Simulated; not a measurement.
Species: Pu IV. Configuration: [Rn] 5f5 (the NIST ground configuration). Method: non-relativistic Kohn-Sham, BLYP, spin-polarised, spherical densities, point nucleus; open shells are filled with parallel spins first (spin-orbit coupling, left out, can overturn this in heavy ions); relativity is left out, which matters for an element this heavy; computed with a radial shooting solver on a logarithmic mesh with Libxc functionals.

Radial electron density D(r) = 4 pi r^2 rho(r):

```
   r/bohr * D(r) (the largest magnitude, 175, reaches the edge; | marks zero)
 0.001114 | *
 0.001297 |  *
 0.001498 |   *
  0.00173 |    *
 0.002014 |      *
 0.002326 |       *
 0.002708 |         *
 0.003128 |            *
 0.003641 |               *
 0.004205 |                  *
 0.004856 |                     *
 0.005653 |                         *
 0.006529 |                             *
 0.007601 |                                *
 0.008778 |                                   *
  0.01022 |                                     *
   0.0118 |                                     *
  0.01363 |                                     *
  0.01587 |                                    *
  0.01832 |                                   *
  0.02133 |                                   *
  0.02464 |                                    *
  0.02868 |                                       *
  0.03312 |                                            *
  0.03825 |                                                 *
  0.04453 |                                                     *
  0.05143 |                                                      *
  0.05987 |                                                    *
  0.06915 |                                                *
   0.0805 |                                              *
  0.09297 |                                               *
   0.1074 |                                                   *
    0.125 |                                                     *
   0.1444 |                                                  *
    0.168 |                                          *
   0.1941 |                                    *
   0.2259 |                                   *
   0.2609 |                                      *
   0.3013 |                                       *
   0.3508 |                                  *
   0.4051 |                         *
   0.4717 |                *
   0.5447 |            *
   0.6341 |            *
   0.7323 |            *
   0.8458 |          *
   0.9846 |       *
    1.137 |    *
    1.324 |   *
    1.529 |  *
     1.78 | *
    2.055 | *
    2.374 |*
    2.763 *
    3.192 *
    3.715 *
    4.291 *
    4.995 *
    5.769 *
```

D(r) has 5 maxima, at r = 0.0121, 0.0494, 0.124, 0.292, 0.660 bohr, and minima at 0.0205, 0.0818, 0.215, 0.595 bohr, inside which lie 1.91, 11.42, 30.96, 62.66 electrons.

The calculation behind this took 0.33 s of wall time on one thread (processor not recorded).
